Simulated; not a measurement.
The numbers below are computed, except where a source is named.
Correlation energies from several functionals, in hartree. Species: P [Ne] 3s2 3p3; Am2+ [Rn] 5f7; At12+ [Xe] 4f14 5d5; Cm3+ [Rn] 5f7. Level of theory: non-relativistic Kohn-Sham, PBE, spin-polarised, spherical densities, point nucleus (a radial shooting solver on a logarithmic mesh with Libxc functionals). Every spin shell is full or empty, so the densities are truly spherical. Functionals are evaluated on that one density, not self-consistently.

[
 {"functional": "PW92", "P": "-1.1127", "Am2+": "-9.9571", "At12+": "-8.1213", "Cm3+": "-10.023"},
 {"functional": "VWN5", "P": "-1.1184", "Am2+": "-9.9966", "At12+": "-8.1541", "Cm3+": "-10.062"},
 {"functional": "Wigner", "P": "-0.68831", "Am2+": "-4.9735", "At12+": "-3.9223", "Cm3+": "-4.9818"},
 {"functional": "PBEsol", "P": "-0.61603", "Am2+": "-6.6259", "At12+": "-5.2523", "Cm3+": "-6.6640"},
 {"functional": "LYP", "P": "-0.56727", "Am2+": "-5.1168", "At12+": "-4.0993", "Cm3+": "-5.1395"},
 {"functional": "OP (B88)", "P": "-0.54324", "Am2+": "-5.0377", "At12+": "-4.0355", "Cm3+": "-5.0635"},
 {"functional": "TPSS", "P": "-0.53001", "Am2+": "-5.9378", "At12+": "-4.6892", "Cm3+": "-5.9726"},
 {"functional": "revTPSS", "P": "-0.54490", "Am2+": "-5.9815", "At12+": "-4.7201", "Cm3+": "-6.0155"},
 {"functional": "SCAN", "P": "-0.52345", "Am2+": "-5.9934", "At12+": "-4.6955", "Cm3+": "-6.0261"},
 {"functional": "B95", "P": "-0.60086", "Am2+": "-7.4249", "At12+": "-5.9511", "Cm3+": "-7.4833"},
 {"functional": "Tao-Mo", "P": "-0.47855", "Am2+": "-5.8263", "At12+": "-4.5904", "Cm3+": "-5.8616"}
]

Timing: 4 timed runs behind this took 0.12 to 0.31 s of wall time each, on one thread (processor not recorded).
